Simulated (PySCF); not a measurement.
**A survey of 31P NMR shifts**

PySCF calculation with geometry from GFN2-xTB and GIAO PBE0/pcSseg-1 shieldings; one computed conformer, fast rotation and ring inversion assumed for equivalent nuclei, non-relativistic Hamiltonian, no solvent.

Shieldings were converted by a linear fit to measured shifts: 31P: δ = 270.09 − 0.828σ (rms 18.1 ppm, 64 shifts vs H3PO4, solution or neat liquid). Occasional misses reach two or three times the rms, and more in compound classes unlike the fitted ones.

(1) Give the 31P shifts of `C=Cc1cpccp1`.

(2) Order these by 31P shift, lowest first.
A. C#CC/P=P/CC#C
B. FC(F)(F)CP1CC=CC1
C. P[Si@@H]1CC[SiH2]N1
D. C/C(=P\CC(F)(F)F)C(F)(F)F
E. C#Cc1sc(C)pc1OC
F. CSc1cccpc1C=O

## Answers

(1) 
```tsv
compound	environment	δ (ppm)
[CH2:1]=[CH:2][c:3]1[cH:4][p:5][cH:6][cH:7][p:8]1	P8: phosphorus bonded to 2 C, in a 6-membered ring	222.6
[CH2:1]=[CH:2][c:3]1[cH:4][p:5][cH:6][cH:7][p:8]1	P5: phosphorus bonded to 2 C, in a 6-membered ring	215.0
```

(2) C (-237.4 ppm, phosphorus bonded to Si, 2 H), B (-25.1 ppm, phosphorus bonded to 3 C, in a 5-membered ring), E (149.3 ppm, phosphorus bonded to 2 C, in a 5-membered ring), F (234.0 ppm, phosphorus bonded to 2 C, in a 6-membered ring), D (254.0 ppm, phosphorus bonded to 2 C), A (528.5 ppm, phosphorus bonded to C, P).

Run times: 7 timed runs behind this (PBE0/pcSseg-1 NMR shielding; inputs of 14 to 18 atoms) needed 25 s to 2.8 min of wall time each (median 62 s), on one thread of Arm Neoverse N1 or Arm Neoverse V2 (where recorded). Some hosts were shared with other jobs, which can slow a run.
